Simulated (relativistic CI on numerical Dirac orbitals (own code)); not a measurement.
# One change at a time: Cm78+

Base calculation: Dirac-Coulomb-Breit CI, KLI orbitals optimised for each configuration, a model potential for QED, unscaled Slater integrals.

Configuration list (outside the closed core [Ne]): 3s2.3p6, 3s2.3p5.3d, 3s.3p6.3d, 3s2.3p5.4s, 3s2.3p5.4p, 3s2.3p5.4d, 3s2.3p5.4f, 3s.3p6.4s, 3p6.3d2, 3p5.3d3, 3p5.3d2.4s, 3p5.3d2.4p, 3p5.3d2.4d, 3p5.3d2.4f, 3p6.3d.4s, 3p5.3d.4s2, 3p5.3d.4s.4p, 3p5.3d.4s.4d, 3p5.3d.4s.4f. Double excitations out of closed p, d and f shells are left out; levels of such configurations are missing from the list, as are those of other unlisted configurations, and high levels can miss mixing partners.

The lowest level and the first level of each name with at least 55 % of one term (blank where a level has no safe partner in the second run):

```
           Level  Base (eV)  Shift (eV)
    3s2.3p6 1S_0       0.00        0.00
3s2.3p5.3d 3P°_0     334.54       -0.47
3s2.3p5.3d 3P°_1     352.12       -0.47
3s2.3p5.3d 3F°_4     605.82       -0.48
3s2.3p5.3d 3D°_3     629.44       -0.48
3s2.3p5.3d 1P°_1     670.69       -0.48
3s2.3p5.3d 3F°_2    1608.23       -0.49
  3s.3p6.3d 3D_1    1946.66       -0.08
  3s.3p6.3d 3D_2    1957.16       -0.05
  3s.3p6.3d 3D_3    2207.75       -0.10
  3s.3p6.3d 1D_2    2228.15        0.00
    3p6.3d2 3F_2    3916.37       +0.71
    3p6.3d2 3P_0    3952.83       +0.54
    3p6.3d2 3F_3    4172.03       +0.85
```

At this charge energies of transitions that change n are usually good to better than 1 %, and those within a shell (Δn = 0) to a few per cent.

**Question.** One thing was changed in a second run, which moved the levels as shown. Which?
A. configuration mixing switched off
B. QED terms removed
C. Breit term removed

**Answer.** A. Configuration mixing switched off. Without mixing, levels that were pushed by configurations of the same parity and J return to their single-configuration places.

LS names give the leading component of a level, which can be under half, so a name can repeat, a term be missing and a line seem to break the LS rules.

Of two timed runs behind this, the shorter needed 1.7 s of wall time and the longer 1.8 s, on one thread of Arm Neoverse V1. The hosts were shared, so the times are rough.
